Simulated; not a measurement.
H₃Sn, doublet, at a GFN2-xTB geometry (such geometries of metal compounds can be far from the true shape) (the spin is typed, not shown lowest) (core potentials on Sn).

The program was given this input:
Input:
```yaml
crystal:
  periodic: [false, false, false]
  atoms:
    - {symbol: Sn, position_ang: [0.04084427, 0.00898098, -0.01840899]}
    - {symbol: H, position_ang: [0.03066635, -0.56882075, 1.68073856]}
    - {symbol: H, position_ang: [-1.12406631, 1.37170506, 0.06541975]}
    - {symbol: H, position_ang: [-0.94881348, -1.25193342, -0.82570895]}
basis:
  gaussian:
    orbitals: def2-SVP
hamiltonian:
  xc: pbe0
magnetization: {spin_polarized: true, initial_magnetization: 1}
```

Task: What does this run give for the <S^2>, number of basis functions, total energy?

Result: 
```yaml
"<S^2>": 0.751
number_of_basis_functions: 41
total_energy: -216.025289 Ha
```
